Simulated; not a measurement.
Calculated with an electronic-structure code (gas phase, PBE0-D4/def2-TZVP geometries, no zero-point term in ΔE). CCSD(T)/CBS adds triple-zeta CCSD(T) − MP2 to the extrapolated MP2 energy (def2 sets, frozen cores). Functionals use def2-TZVPP. B3LYP here is the variant with VWN-RPA as its local correlation; programs differ in this. Elements past krypton have def2 core potentials. For In outer-core shells are correlated without core-valence functions, which leaves a few kJ/mol of doubt a bond. Each species was taken in one conformer, which may not be the lowest. Close contacts that the SMILES don't draw, and that count in the energies: In···O 2.48 Å in `OC[CH2][InH2]`.

Reaction (redistribution): `C=C(F)[CH2][InH2]` + `OCC[SiH3]` → `OC[CH2][InH2]` + `C=C(F)C[SiH3]`

```json
{"level": "PBE-D4", "ΔE (kJ/mol)": "-9.1", "difference from CCSD(T)/CBS": "6.7"}
{"level": "r2SCAN-D4", "ΔE (kJ/mol)": "-12.2", "difference from CCSD(T)/CBS": "3.6"}
{"level": "PBE0-D4", "ΔE (kJ/mol)": "-8.9", "difference from CCSD(T)/CBS": "6.9"}
{"level": "B3LYP-D4", "ΔE (kJ/mol)": "-7.9", "difference from CCSD(T)/CBS": "7.9"}
{"level": "ωB97X-V", "ΔE (kJ/mol)": "-12.2", "difference from CCSD(T)/CBS": "3.6"}
{"level": "ωB97M-V", "ΔE (kJ/mol)": "-13.6", "difference from CCSD(T)/CBS": "2.2"}
{"level": "B2PLYP", "ΔE (kJ/mol)": "-9.3", "difference from CCSD(T)/CBS": "6.5"}
{"level": "PBE", "ΔE (kJ/mol)": "-7.4", "difference from CCSD(T)/CBS": "8.4"}
{"level": "r2SCAN", "ΔE (kJ/mol)": "-11.8", "difference from CCSD(T)/CBS": "4.0"}
{"level": "PBE0", "ΔE (kJ/mol)": "-7.5", "difference from CCSD(T)/CBS": "8.3"}
{"level": "B3LYP", "ΔE (kJ/mol)": "-5.1", "difference from CCSD(T)/CBS": "10.7"}
{"level": "HF/def2-TZVPP", "ΔE (kJ/mol)": "-2.7", "difference from CCSD(T)/CBS": "13.1"}
{"level": "MP2/def2-TZVPP", "ΔE (kJ/mol)": "-14.2", "difference from CCSD(T)/CBS": "1.6"}
{"level": "SCS-MP2/def2-TZVPP", "ΔE (kJ/mol)": "-12.5", "difference from CCSD(T)/CBS": "3.3"}
{"level": "CCSD/def2-TZVPP", "ΔE (kJ/mol)": "-11.8", "difference from CCSD(T)/CBS": "4.0"}
{"level": "CCSD(T)/def2-TZVPP", "ΔE (kJ/mol)": "-13.8", "difference from CCSD(T)/CBS": "2.0"}
{"level": "HF/def2-QZVPP", "ΔE (kJ/mol)": "-2.1", "difference from CCSD(T)/CBS": "13.7"}
{"level": "MP2/def2-QZVPP", "ΔE (kJ/mol)": "-15.1", "difference from CCSD(T)/CBS": "0.7"}
{"level": "SCS-MP2/def2-QZVPP", "ΔE (kJ/mol)": "-13.3", "difference from CCSD(T)/CBS": "2.5"}
{"level": "HF/CBS(def2)", "ΔE (kJ/mol)": "-2.1", "difference from CCSD(T)/CBS": "13.7"}
{"level": "MP2/CBS(def2)", "ΔE (kJ/mol)": "-16.1", "difference from CCSD(T)/CBS": "-0.3"}
{"level": "CCSD/CBS(def2)", "ΔE (kJ/mol)": "-13.8", "difference from CCSD(T)/CBS": "2.0"}
{"level": "CCSD(T)/CBS", "ΔE (kJ/mol)": "-15.8", "difference from CCSD(T)/CBS": "0"}
```

Largest T1 diagnostic among the species: 0.013.

In def2-TZVPP, CCSD(T) changes the Hartree–Fock value by −11.1 kJ/mol (the triples alone add −2.0 kJ/mol) and MP2 changes it by −11.4 kJ/mol.

CCSD(T)/CBS has its own doubt, a few kJ/mol and more with outer-core shells, so smaller differences from it don't rank the levels.

Wall times of runs on species here (11 to 12 atoms): PBE-D4/def2-TZVPP single point (4 runs), 1.9 to 3.1 s each; B3LYP-D4/def2-TZVPP single point (4 runs), 3.5 to 4.8 s each; wB97X-V/def2-TZVPP single point (4 runs), 5.5 to 8.5 s each; wB97M-V/def2-TZVPP single point (4 runs), 8.5 to 12 s each; PBE0-D4/def2-TZVP relaxation (4 runs), 12 to 68 s each; CCSD(T)/def2-TZVPP single point (4 runs), 87 s to 4.7 min each. They ran on 4 threads of Arm Neoverse V1 or Arm Neoverse V2. The hosts were shared, and the program was a development build.
